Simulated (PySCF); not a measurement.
Static response to an electric field

Compound: C7H8O.
Structure used (GFN2-xTB), in Å, numbered top down from 1:
```
atom  x, y, z in Å
C1     3.535   -0.006    0.221
C2     2.122    0.283    0.255
C3     0.936    0.501    0.274
C4    -0.428    0.821    0.323
C5    -1.433    0.005   -0.058
C6    -2.871    0.403    0.019
C7    -1.148   -1.332   -0.575
O8    -1.981   -2.126   -0.943
H9     4.046    0.717   -0.416
H10    3.951    0.060    1.227
H11    3.706   -1.008   -0.170
H12   -0.654    1.810    0.705
H13   -3.321    0.347   -0.972
H14   -2.989    1.409    0.412
H15   -3.412   -0.298    0.654
H16   -0.069   -1.577   -0.609
```

Level: wB97X-D/def2-SVPD (PySCF), static field, nuclei fixed, core orbitals frozen in the response. The polarisability tensor in these axes (au):

```
x   144.49  11.62   9.65
y    11.62  79.97   9.93
z     9.65   9.93  61.26
```

Give the principal values, the mean and the anisotropy Δα = √{½[(α1 − α2)² + (α2 − α3)² + (α1 − α3)²]}.

Principal values 56.75, 80.98 and 147.99 au; mean 95.24 au = 14.11 Å³ = 15.70 × 10⁻⁴⁰ C²·m²/J; Δα = 81.86 au (86 % of the mean).

What is the dipole moment, and where does it point?

(2.65, 2.45, 1.14) D, 3.79 D in size, pointing from the negative to the positive side. Measured along this direction, the outermost atoms are O8 at the negative end and H10 and H9 at the positive end.

Estimate the molar refractivity from the static electronic polarisability.

Lorentz–Lorenz: R = (4π/3)N_A α = 2.5225 cm³/(mol·Å³) × 14.11 Å³ = 35.6 cm³/mol, in the limit of long wavelengths.

How large is μ²/3kT at 500 K beside α?

In Gaussian units μ²/3kT = 69.32 Å³ against 14.11 Å³, a ratio of 4.91; the Debye molar polarisation (4π/3)N_A(α + μ²/3kT) is 210.5 cm³/mol, leaving out the vibrational part.

Refractivity n − 1 of an ideal gas of it at 500 K and 1 atm, from the electronic α?

N = p/kT = 1.4678 × 10¹⁹ cm⁻³, so n − 1 = 2π × N × 14.11 × 10⁻²⁴ cm³ = 1302 × 10⁻⁶ at long wavelengths.

The structure is a single GFN2-xTB conformer in the gas phase; no vibrational or solvent corrections.

Timing: the TDDFT wB97X-D/def2-SVPD run behind this (16 atoms in its input) took 3.4 min on one thread of Intel Xeon at 2.5 GHz, with a peak memory of 0.99 GiB. The host was shared with other jobs.
